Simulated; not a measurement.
## What each rung costs, and what it gives

Saddle point of CH$_{7}$NO$_{2}$Si, closed shell (CH₇NO₂Si ([CH3][NH][SiH]([OH])[OH]) → SiH₂O₂ ([OH][Si][OH]) + CH₅N ([CH3][NH2]) (still joined by a long Si–N bond); bonds formed: N2–H4; bonds broken: Si1–H4; bonds weakened to dative contacts: Si1–N2), PBE0-D4/def2-TZVP structure:

```
12
angstrom
Si -0.9912 0.9574 0.0255
N -0.0586 -0.5682 -0.5757
C 0.4837 -1.5472 0.3448
H -1.4525 -0.5026 -0.4667
O -0.6600 2.0409 -1.1803
O -0.2713 1.3982 1.4465
H 0.3196 -0.6056 -1.5164
H -0.1386 -1.5570 1.2463
H 1.5018 -1.2990 0.6599
H 0.4835 -2.5527 -0.0836
H 0.2553 2.3048 -1.3134
H 0.5284 1.9308 1.4128
```

Barriers are electronic and count from the start structure reached by relaxing down the imaginary mode.

Computed with an electronic-structure code (basis: as named in each row); correlated methods freeze the cores. B3LYP uses VWN-RPA correlation. Extrapolation: Hartree–Fock as exp(−7.88 √X), correlation as X^−2.97.

Times are rough, for one single point on 8 threads of a shared host (Arm Neoverse V1).

The estimate by CCSD(T) at an estimated basis limit (MP2 extrapolated from triple and quadruple zeta, plus CCSD(T) − MP2 in triple zeta) is 77.33 kcal/mol.

| method | basis | time (s) | barrier (kcal/mol) | method less estimate |
| --- | --- | --- | --- | --- |
| HF | STO-3G | under 1 | 109.61 | 32.29 |
| PBE-D4 | STO-3G | under 1 | 68.45 | -8.87 |
| SPW92 | def2-SVP | under 1 | 61.37 | -15.96 |
| B3LYP-D4 | 6-31G | under 1 | 61.85 | -15.48 |
| PBE-D4 | def2-SVP | under 1 | 63.91 | -13.42 |
| PBE0-D4 | def2-SVP | under 1 | 72.07 | -5.26 |
| SPW92 | def2-TZVPP | under 1 | 62.99 | -14.34 |
| PBE-D4 | def2-TZVPP | 1 | 65.46 | -11.87 |
| BLYP-D4 | def2-TZVPP | 1 | 67.86 | -9.46 |
| B3LYP-D4 | def2-TZVPP | 2 | 74.24 | -3.09 |
| BHLYP-D4 | def2-TZVPP | 2 | 83.28 | 5.95 |
| PBE0-D4 | def2-TZVPP | 2 | 73.38 | -3.95 |
| CAM-B3LYP-D4 | def2-TZVPP | 2 | 77.97 | 0.64 |
| wB97M-V | def2-SVP | 2 | 75.02 | -2.30 |
| r2SCAN-D4 | def2-TZVPP | 2 | 72.45 | -4.88 |
| r2SCAN0-D4 | def2-TZVPP | 3 | 77.65 | 0.33 |
| CCSD(T) | def2-SVP | 3 | 77.77 | 0.44 |
| B2PLYP | def2-TZVPP | 3 | 76.50 | -0.82 |
| PBE-QIDH | def2-TZVPP | 3 | 79.14 | 1.81 |
| RPA on PBE | def2-TZVPP | 3 | 75.91 | -1.42 |
| wB97X-V | def2-TZVPP | 4 | 78.99 | 1.67 |
| wB97M-V | def2-TZVPP | 5 | 76.73 | -0.60 |
| B97M-V | def2-TZVPP | 5 | 73.52 | -3.80 |
| MP2 | def2-QZVPP | 15 | 77.84 | 0.51 |
| CCSD(T) | def2-TZVPP | 110 | 77.76 | 0.43 |

All methods are single points on the PBE0-D4 structures.

No T1 diagnostic of these runs exceeds 0.014. The restricted Hartree–Fock reference is unstable towards an unrestricted one at one or more of these structures.

Losses and insertions of silylenes and their heavier kin drive the gas-phase chemistry of silicon and germanium vapour deposition.

Labels in which every atom is bracketed show which atoms are joined, not bond orders.
